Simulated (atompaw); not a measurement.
# LDA (PW92) PAW (atompaw) dataset for F (Z = 9), scalar-relativistic all-electron reference.

atompaw 4.2.0.5 input, output lines left out:

```
F 9
LDA-PW scalarrelativistic loggrid 1500 logderivrange -9 5 351
2 2 0 0 0 0
2 1 2
0 0 0
c
v
v
1
0.80 0.60 0.60 0.70
y
-6.15
n
y
-1.75
n
custom rrkj gramschmidtortho sinc
bessel
0.80
0.60
0.80
0.80
```

All-electron outer shells of the reference configuration (LDA (PW92), scalar-relativistic, ld1.x):

| shell | level (eV) | outermost node (bohr) | outermost maximum (bohr) |
| --- | --- | --- | --- |
| 2s | -90.76 | 0.24 | 0.72 |
| 2p | -72.85 | – | 0.62 |

(1) Is a potential produced?

## Answers

(1) No. atompaw 4.2.0.5 stopped with "atompaw: The overlap operator has at least one negative eigenvalue!": the overlap operator built from these waves and projectors is not positive definite.

Timing: the atompaw run behind this lasted 0.39 s of wall time on one thread (processor not recorded).
